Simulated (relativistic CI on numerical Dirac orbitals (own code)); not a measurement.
Energy levels of Cm35+

Computed by Dirac-Coulomb-Breit CI, orbitals from a KLI potential per configuration, QED by a radiative potential, unscaled Slater integrals (own radial code, finite nucleus).

CI space (outside the closed core [Kr]): 4d10.4f14.5s, 4d10.4f14.5p, 4d10.4f14.5d, 4d10.4f13.5s2, 4d10.4f14.5f, 4d10.4f13.5s.5p, 4d10.4f14.5g, 4d10.4f13.5s.5d, 4d10.4f14.6s, 4d9.4f14.5s2, 4d10.4f14.6p, 4d10.4f13.5s.5f, 4d10.4f14.6d, 4d10.4f13.5s.6s, 4d9.4f14.5s.5p, 4d10.4f14.6f, 4d10.4f14.7s, 4d10.4f13.5s.6p. Double excitations out of closed p, d and f shells are left out; levels of such configurations are missing from the list, as are those of other unlisted configurations, and high levels can miss mixing partners.

The lowest level is 4d10.4f14.5s 2S_1/2, with 100 % of that term; Hund's rules for 4d10.4f14.5s give 2S with J = 1/2, in agreement.

```tsv
No.	Configuration	Term	J	E (Ry)	%	Lifetime (s)	jj configuration (%)
1	4d10.4f14.5s	2S	1/2	0.0000	100		5s (100)
2	4d10.4f14.5p	2P°	1/2	5.6568	100	1.93e-11	5p1/2 (100)
3	4d10.4f14.5p	2P°	3/2	12.8614	100	1.61e-12	5p3/2 (100)
4	4d10.4f13.5s2	2F°	7/2	14.8027	100	1.62e-02	4f7/2^7 (100)
5	4d10.4f13.5s2	2F°	5/2	15.8978	100	3.75e-05	4f5/2^5 4f7/2^8 (100)
6	4d10.4f13.5s.5p	4D	7/2	19.7552	33	3.46e-09	4f7/2^7 5s 5p1/2 (100)
7	4d10.4f13.5s.5p	2G	7/2	20.1792	34	4.80e-11	4f7/2^7 5s 5p1/2 (99)
8	4d10.4f13.5s.5p	2G	9/2	20.1852	39	4.37e-11	4f7/2^7 5s 5p1/2 (99)
9	4d10.4f13.5s.5p	2D	5/2	20.2102	36	4.22e-11	4f7/2^7 5s 5p1/2 (99)
10	4d10.4f13.5s.5p	4G	5/2	20.8676	56	1.29e-09	4f5/2^5 4f7/2^8 5s 5p1/2 (100)
11	4d10.4f13.5s.5p	2G	7/2	21.2973	41	4.30e-11	4f5/2^5 4f7/2^8 5s 5p1/2 (99)
12	4d10.4f13.5s.5p	2D	5/2	21.3119	31	4.72e-11	4f5/2^5 4f7/2^8 5s 5p1/2 (99)
13	4d10.4f13.5s.5p	4F	3/2	21.3211	44	8.61e-12	4f5/2^5 4f7/2^8 5s 5p1/2 (92)
14	4d10.4f14.5d	2D	3/2	21.6474	92	8.37e-13	5d3/2 (92)
15	4d10.4f14.5d	2D	5/2	22.9570	100	2.27e-12	5d5/2 (100)
16	4d10.4f13.5s.5p	4G	11/2	26.9958	100	2.00e-07	4f7/2^7 5s 5p3/2 (100)
17	4d10.4f13.5s.5p	2D	3/2	27.1133	71	1.09e-08	4f7/2^7 5s 5p3/2 (99)
18	4d10.4f13.5s.5p	4D	5/2	27.1532	39	1.35e-10	4f7/2^7 5s 5p3/2 (99)
19	4d10.4f13.5s.5p	2F	7/2	27.2163	34	1.35e-10	4f7/2^7 5s 5p3/2 (100)
20	4d10.4f13.5s.5p	4F	9/2	27.2248	57	2.04e-10	4f7/2^7 5s 5p3/2 (100)
21	4d10.4f13.5s.5p	2D	5/2	27.9442	70	1.13e-12	4f7/2^7 5s 5p3/2 (98)
22	4d10.4f13.5s.5p	2G	9/2	27.9858	69	1.10e-12	4f7/2^7 5s 5p3/2 (94)
23	4d10.4f13.5s.5p	4D	1/2	27.9929	100	1.96e-07	4f5/2^5 4f7/2^8 5s 5p3/2 (100)
24	4d10.4f13.5s.5p	4D	3/2	28.1349	58	9.46e-11	4f5/2^5 4f7/2^8 5s 5p3/2 (99)
25	4d10.4f13.5s.5p	2F	7/2	28.1736	71	9.81e-13	4f7/2^7 5s 5p3/2 (98)
26	4d10.4f13.5s.5p	2G	9/2	28.2122	66	1.90e-11	4f5/2^5 4f7/2^8 5s 5p3/2 (95)
27	4d10.4f13.5s.5p	4F	5/2	28.2948	51	5.84e-11	4f5/2^5 4f7/2^8 5s 5p3/2 (97)
28	4d10.4f13.5s.5p	4F	7/2	28.3245	30	6.19e-11	4f5/2^5 4f7/2^8 5s 5p3/2 (99)
29	4d10.4f13.5s.5p	2D	3/2	29.0080	74	1.11e-12	4f5/2^5 4f7/2^8 5s 5p3/2 (99)
30	4d10.4f13.5s.5p	2G	7/2	29.1119	71	1.04e-12	4f5/2^5 4f7/2^8 5s 5p3/2 (99)
31	4d10.4f13.5s.5p	2F	5/2	29.2625	73	9.72e-13	4f5/2^5 4f7/2^8 5s 5p3/2 (99)
32	4d10.4f14.5f	2F°	5/2	33.6311	100	1.22e-12	5f5/2 (100)
33	4d10.4f14.5f	2F°	7/2	33.9708	100	1.50e-12	5f7/2 (100)
34	4d10.4f13.5s.5d	4P°	5/2	36.0257	66	8.04e-13	4f7/2^7 5s 5d3/2 (97)
35	4d10.4f13.5s.5d	2H°	9/2	36.2349	49	7.20e-13	4f7/2^7 5s 5d3/2 (99)
36	4d10.4f13.5s.5d	2P°	3/2	36.2788	40	8.24e-13	4f7/2^7 5s 5d3/2 (97)
37	4d10.4f13.5s.5d	4F°	7/2	36.3130	39	7.36e-13	4f7/2^7 5s 5d3/2 (99)
38	4d10.4f13.5s.5d	4H°	11/2	36.3505	47	7.64e-13	4f7/2^7 5s 5d3/2 (97)
39	4d10.4f13.5s.5d	2F°	5/2	36.4717	31	7.76e-13	4f7/2^7 5s 5d3/2 (96)
40	4d10.4f13.5s.5d	4F°	9/2	36.5137	31	7.58e-13	4f7/2^7 5s 5d3/2 (96)
41	4d10.4f13.5s.5d	2G°	7/2	36.5466	39	7.55e-13	4f7/2^7 5s 5d3/2 (96)
42	4d10.4f13.5s.5d	4H°	7/2	37.2667	84	7.24e-13	4f5/2^5 4f7/2^8 5s 5d3/2 (98)
43	4d10.4f13.5s.5d	2D°	3/2	37.3256	28	7.10e-13	4f5/2^5 4f7/2^8 5s 5d3/2 (83)
44	4d10.4f13.5s.5d	4D°	1/2	37.3990	53	1.00e-12	4f5/2^5 4f7/2^8 5s 5d3/2 (64)
45	4d10.4f13.5s.5d	4F°	3/2	37.4426	62	8.97e-13	4f5/2^5 4f7/2^8 5s 5d3/2 (77)
46	4d10.4f13.5s.5d	2D°	5/2	37.4465	28	7.41e-13	4f5/2^5 4f7/2^8 5s 5d3/2 (98)
47	4d10.4f13.5s.5d	4H°	13/2	37.4633	100	2.06e-12	4f7/2^7 5s 5d5/2 (100)
48	4d10.4f13.5s.5d	2H°	9/2	37.4741	45	7.81e-13	4f5/2^5 4f7/2^8 5s 5d3/2 (93)
49	4d10.4f13.5s.5d	4G°	5/2	37.5713	44	1.03e-12	4f5/2^5 4f7/2^8 5s 5d3/2 (55)
50	4d10.4f13.5s.5d	2D°	5/2	37.6291	53	1.20e-12	4f7/2^7 5s 5d5/2 (56)
51	4d10.4f13.5s.5d	2D°	3/2	37.6474	58	9.70e-13	4f7/2^7 5s 5d5/2 (79)
52	4d10.4f13.5s.5d	2G°	7/2	37.6620	36	9.44e-13	4f5/2^5 4f7/2^8 5s 5d3/2 (65)
53	4d10.4f13.5s.5d	4G°	11/2	37.7051	71	2.03e-12	4f7/2^7 5s 5d5/2 (99)
54	4d10.4f13.5s.5d	4F°	9/2	37.7089	50	1.93e-12	4f7/2^7 5s 5d5/2 (96)
55	4d10.4f13.5s.5d	2F°	7/2	37.7318	63	1.32e-12	4f7/2^7 5s 5d5/2 (67)
56	4d10.4f13.5s.5d	2P°	1/2	37.8601	94	2.71e-13	4f7/2^7 5s 5d5/2 (63)
57	4d10.4f13.5s.5d	2H°	11/2	37.9163	75	2.30e-12	4f7/2^7 5s 5d5/2 (97)
58	4d10.4f13.5s.5d	2D°	5/2	38.0143	61	2.28e-12	4f7/2^7 5s 5d5/2 (97)
59	4d10.4f13.5s.5d	2P°	3/2	38.0320	88	3.16e-13	4f7/2^7 5s 5d5/2 (81)
60	4d10.4f13.5s.5d	2F°	7/2	38.0773	68	2.30e-12	4f7/2^7 5s 5d5/2 (96)
61	4d10.4f13.5s.5d	2G°	9/2	38.1353	72	2.25e-12	4f7/2^7 5s 5d5/2 (96)
62	4d10.4f14.6s	2S	1/2	38.2116	100	2.81e-13	6s (100)
63	4d10.4f13.5s.5d	4P°	1/2	38.4219	71	1.95e-12	4f5/2^5 4f7/2^8 5s 5d5/2 (98)
64	4d10.4f13.5s.5d	4D°	3/2	38.5989	51	1.44e-12	4f5/2^5 4f7/2^8 5s 5d5/2 (96)
65	4d10.4f13.5s.5d	2H°	11/2	38.6695	61	2.06e-12	4f5/2^5 4f7/2^8 5s 5d5/2 (99)
66	4d10.4f13.5s.5d	4D°	5/2	38.7096	36	2.08e-12	4f5/2^5 4f7/2^8 5s 5d5/2 (99)
67	4d10.4f13.5s.5d	4F°	7/2	38.7999	35	2.06e-12	4f5/2^5 4f7/2^8 5s 5d5/2 (99)
68	4d10.4f13.5s.5d	4G°	9/2	38.8105	34	2.04e-12	4f5/2^5 4f7/2^8 5s 5d5/2 (99)
69	4d10.4f13.5s.5d	2P°	1/2	38.8849	75	1.24e-12	4f5/2^5 4f7/2^8 5s 5d5/2 (96)
70	4d10.4f13.5s.5d	2H°	9/2	39.0453	63	2.29e-12	4f5/2^5 4f7/2^8 5s 5d5/2 (97)
```

Energies count from the lowest computed level; ° marks odd parity; lifetimes are radiative, by E1, M1, E2, M2, E3 decay to levels of this space only. Filled j subshells are mostly left out of the jj labels.

The mean weight of the leading LS term, summed over parents, in these 70 levels is 62 %, and that of the leading jj configuration (from the same eigenvectors) 94 %, so jj coupling describes them better and the LS labels are nominal.

At this charge energies of transitions that change n are usually good to better than 1 %, and those within a shell (Δn = 0) to a few per cent.

LS names give the leading component of a level, which can be under half, so a name can repeat, a term be missing and a line seem to break the LS rules.

Time and hardware: the run behind this needed 1.4 s of wall time on one thread of Arm Neoverse V1. The host was shared with other jobs.
